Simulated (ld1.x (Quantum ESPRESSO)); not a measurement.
## chromium: TM pseudisation with PBE, scalar-relativistic reference atom.

Cr, norm-conserving Troullier–Martins (Kleinman–Bylander form), made with ld1.x (Quantum ESPRESSO) 7.5 (PBE, scalar-relativistic). Core [Ar], reference 3d5 4s1 4p0. Waves: 4p (bound, empty): rc 3.85 bohr; 3d (bound): rc 1.74 bohr; 4s (bound): rc 2.35 bohr. Local part: the s channel. Core correction: a·sin(br)/r model core inside 1.25 bohr.

All-electron outer shells of the reference configuration (PBE, scalar-relativistic, ld1.x):

```csv
shell,level (eV),outermost node (bohr),outermost maximum (bohr)
3s,-73.99,0.36,0.78
3p,-45.44,0.33,0.80
4s,-4.01,1.12,2.74
3d,-2.91,–,0.84
4p,-0.99,1.25,3.94
```

**Question.** Estimate the cutoffs (Ry, on a coarse ladder) from which the occupation-weighted sum of valence levels, in a spherical-Bessel basis at the reference potential, stays within 10 and 1 mRy of its value at 400 Ry.

**Answer.** 80 Ry and 90 Ry.

**Question.** Does the potential have ghost states?

**Answer.** No extra level below or beside the all-electron valence levels (p, d, s, f tested).

**Question.** Which valence shell sets the plane-wave cutoff?

**Answer.** 3d: its level needs 80 Ry to come within 1 mRy, against 15 Ry for 4s.

Its largest configuration-test error is -3264 meV (3d2 4s0 4p0), which is poor. 1 of 7 tests not solved or not reliable.

Timing: the run behind this needed 2.5 s on one thread (processor not recorded).
